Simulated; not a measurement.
The numbers below are computed, except where a source is named.
Problem. Numerical settings for neutral oganesson, [Rn] 5f14 6d10 7s2 7p6. Code: a radial shooting solver on a logarithmic mesh with Libxc functionals. Model: Dirac Kohn-Sham, BLYP, spin-unpolarised, spherical densities, finite nucleus; Fermi nuclear charge, rms radius 6.14 fm (estimated from 0.836 A^(1/3) + 0.57 fm). The defaults (mesh step 0.008 in ln r, mesh end at 40 bohr or more with all orbitals vanishing there, Anderson mixing 0.5 over 9 steps, residual threshold near 1e-9 with the energy settled to 1e-9 hartree or 1e-11 of itself, here a cap of 57 iterations) give E = -54844.413 hartree and 7p3/2 at -5.362 eV in 14 iterations. Run on one thread of a shared host, so times are rough (Arm Neoverse V2): 0.19 s of CPU time, 0.19 s wall, 14 iterations on 2440 mesh points. One setting is changed at a time: mesh step in ln r 0.02; mesh step in ln r 0.03; mesh step in ln r 0.12; mesh end (bohr) 1; mesh end (bohr) 5; residual threshold 1e-13; residual threshold 1e-16; mixing 1; linear mixing, mixing 0.2; linear mixing, mixing 0.05; mixing history 3; iteration cap 3. Which runs fail to converge, and which converge to a wrong energy?

Solution. Not converged within the cap: mesh step in ln r 0.12; mesh end (bohr) 1; residual threshold 1e-16; linear mixing, mixing 0.2; linear mixing, mixing 0.05; iteration cap 3. Settings that end as converged yet miss the energy by more than 1 mhartree: mesh end (bohr) 5 (+0.205 hartree).
